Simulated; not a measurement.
Results of a calculation; reference values are marked as such.
The mean radii <r> (bohr) of the occupied orbitals of an atom or ion are listed with their occupations. Level of theory: non-relativistic Kohn-Sham, BLYP, spin-polarised, spherical densities, point nucleus (a radial shooting solver on a logarithmic mesh with Libxc functionals).

orbital  occ.      <r>
1s down     1  0.01644
1s up       1  0.01644
2s up       1  0.06879
2s down     1  0.06879
2p up       3  0.05801
2p down     3  0.05801
3s up       1   0.1713
3s down     1   0.1713
3p up       3   0.1624
3p down     3   0.1624
3d up       5   0.1408
3d down     5   0.1408
4s up       1   0.3658
4s down     1   0.3658
4p up       3   0.3652
4p down     3   0.3652
4d up       5   0.3615
4d down     5   0.3615
4f up       7   0.3487
4f down     7   0.3487
5s up       1   0.7569
5s down     1   0.7558
5p up       3   0.7898
5p down     3   0.7884
5d up       5   0.8801
5d down     5   0.8787
6s up       1    1.665
6s down     1    1.679
6p up       3    1.852
6p down     3    1.872
5f up       3    1.274

Name the element and its charge. Open shells, if any, are filled with parallel spins first.

Answer. Z = 92, uranium, charge +3: U3+ in [Rn] 5f3. The 1s radius gives Z: for a bare nucleus <r> = 1.5/Z, 0.0163 bohr for Z = 92, and screening makes it slightly larger (0.01644 here). The occupations add up to 89, and the charge is Z minus that.

Time and hardware: the calculation behind this needed 0.33 s of wall time on one thread (processor not recorded).
